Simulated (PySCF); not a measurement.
PySCF input (CCSD(T)/cc-pVDZ):

```python
from pyscf import gto, scf, mp, cc as ccmod

mol = gto.M(
    atom='''
    Si   -0.00000000   -0.00000000   -1.03359826
    S     0.00000000    0.00000000    0.90439848
    ''',
    basis='cc-pvdz',
    charge=0,
    spin=0,
    verbose=4,
)

mf = scf.RHF(mol)
mf.conv_tol = 1e-10
mf.max_cycle = 100
mf.kernel()
mp2 = mp.MP2(mf, frozen=10).run()
cc = ccmod.CCSD(mf, frozen=10)
cc.max_cycle = 100
cc.kernel()
et = cc.ccsd_t()
print(f'E(CCSD(T)) = {cc.e_tot + et:.9f}')
```

Output:

```
PySCF version 2.14.0

[INPUT] verbose = 4
[INPUT] num. atoms = 2
[INPUT] num. electrons = 30
[INPUT] charge = 0
[INPUT] spin (= nelec alpha-beta = 2S) = 0
[INPUT] symmetry False subgroup None
[INPUT] Mole.unit = angstrom
[INPUT] Symbol           X                Y                Z      unit          X                Y                Z       unit  Magmom
[INPUT]  1 Si     0.000000000000   0.000000000000  -1.033598260000 AA    0.000000000000   0.000000000000  -1.953217634227 Bohr   0.0
[INPUT]  2 S      0.000000000000   0.000000000000   0.904398480000 AA    0.000000000000   0.000000000000   1.709065434673 Bohr   0.0

nuclear repulsion = 61.1640323224073
number of shells = 10
number of NR pGTOs = 82
number of NR cGTOs = 36
basis = cc-pvdz
ecp = {}

******** <class 'pyscf.scf.hf.RHF'> ********
method = RHF
initial guess = minao
damping factor = 0
level_shift factor = 0
DIIS = <class 'pyscf.scf.diis.CDIIS'>
diis_start_cycle = 1
diis_space = 8
diis_damp = 0
SCF conv_tol = 1e-10
SCF conv_tol_grad = None
SCF max_cycles = 100
direct_scf = True
direct_scf_tol = 1e-13
Set gradient conv threshold to 1e-05
Initial guess from minao.
init E= -686.45621654961
  HOMO = -0.268268018490952  LUMO = -0.020570239751779  gap/eV = 6.74020
cycle= 1 E= -686.425591150347  delta_E= 0.0306  |g|= 0.346  |ddm|= 1.34
  HOMO = -0.344055343833689  LUMO = 0.00188378786376598  gap/eV = 9.41348
cycle= 2 E= -686.454356689087  delta_E= -0.0288  |g|= 0.266  |ddm|= 0.747
  HOMO = -0.385265260854605  LUMO = 0.0256083696553282  gap/eV = 11.18044
cycle= 3 E= -686.480368269038  delta_E= -0.026  |g|= 0.0218  |ddm|= 0.289
  HOMO = -0.385216474372465  LUMO = 0.0322284277370274  gap/eV = 11.35925
cycle= 4 E= -686.480707687989  delta_E= -0.000339  |g|= 0.00468  |ddm|= 0.0563
  HOMO = -0.386277770300755  LUMO = 0.031006074185764  gap/eV = 11.35487
cycle= 5 E= -686.48071938487  delta_E= -1.17e-05  |g|= 0.00114  |ddm|= 0.00895
  HOMO = -0.38595796194591  LUMO = 0.0308717709477447  gap/eV = 11.34251
cycle= 6 E= -686.480720171245  delta_E= -7.86e-07  |g|= 0.000363  |ddm|= 0.00252
  HOMO = -0.386000136753205  LUMO = 0.0308506204246379  gap/eV = 11.34309
cycle= 7 E= -686.480720304251  delta_E= -1.33e-07  |g|= 0.000101  |ddm|= 0.00119
  HOMO = -0.385978090653692  LUMO = 0.0308541019369031  gap/eV = 11.34258
cycle= 8 E= -686.480720316431  delta_E= -1.22e-08  |g|= 1.14e-05  |ddm|= 0.000439
  HOMO = -0.385981050465217  LUMO = 0.0308532436012766  gap/eV = 11.34264
cycle= 9 E= -686.480720316534  delta_E= -1.03e-10  |g|= 2.53e-06  |ddm|= 2.67e-05
  HOMO = -0.385980716583957  LUMO = 0.0308527834186128  gap/eV = 11.34262
cycle= 10 E= -686.480720316538  delta_E= -4.32e-12  |g|= 4.27e-07  |ddm|= 7.66e-06
  HOMO = -0.385980637451018  LUMO = 0.0308527781715813  gap/eV = 11.34261
Extra cycle  E= -686.480720316539  delta_E= -6.82e-13  |g|= 1.59e-07  |ddm|= 9.07e-07
converged SCF energy = -686.480720316539

******** <class 'pyscf.mp.mp2.RMP2'> ********
nocc = 5, nmo = 26
frozen orbitals 10
E(RMP2) = -686.684471504934  E_corr = -0.203751188395433
E(SCS-RMP2) = -686.680630364963  E_corr = -0.19991004842474
E_corr(same-spin) = -0.0514515895958991
E_corr(oppo-spin) = -0.152299598799533

******** <class 'pyscf.cc.ccsd.CCSD'> ********
CC2 = 0
CCSD nocc = 5, nmo = 26
frozen orbitals 10
max_cycle = 100
direct = 0
conv_tol = 1e-07
conv_tol_normt = 1e-05
diis_space = 6
diis_start_cycle = 0
diis_start_energy_diff = 1e+09
Init t2, MP2 energy = -686.684471503899  E_corr(MP2) -0.203751187360784
Init E_corr(CCSD) = -0.203751187360799
cycle = 1  E_corr(CCSD) = -0.214752735272105  dE = -0.0110015479  norm(t1,t2) = 0.0695972
cycle = 2  E_corr(CCSD) = -0.222954041660395  dE = -0.00820130639  norm(t1,t2) = 0.0257535
cycle = 3  E_corr(CCSD) = -0.22373624395614  dE = -0.000782202296  norm(t1,t2) = 0.0150262
cycle = 4  E_corr(CCSD) = -0.225746839715185  dE = -0.00201059576  norm(t1,t2) = 0.00685441
cycle = 5  E_corr(CCSD) = -0.225599086136804  dE = 0.000147753578  norm(t1,t2) = 0.00159069
cycle = 6  E_corr(CCSD) = -0.22556964666534  dE = 2.94394715e-05  norm(t1,t2) = 0.000327762
cycle = 7  E_corr(CCSD) = -0.225586232080548  dE = -1.65854152e-05  norm(t1,t2) = 0.000106516
cycle = 8  E_corr(CCSD) = -0.225584933030713  dE = 1.29904983e-06  norm(t1,t2) = 2.21614e-05
cycle = 9  E_corr(CCSD) = -0.225584591357486  dE = 3.41673227e-07  norm(t1,t2) = 7.37243e-06
cycle = 10  E_corr(CCSD) = -0.225584534322537  dE = 5.70349494e-08  norm(t1,t2) = 1.44915e-06
CCSD converged
E(CCSD) = -686.7063048508611  E_corr = -0.2255845343225369
CCSD(T) correction = -0.0109427152109574
E(CCSD(T)) = -686.717247566
```
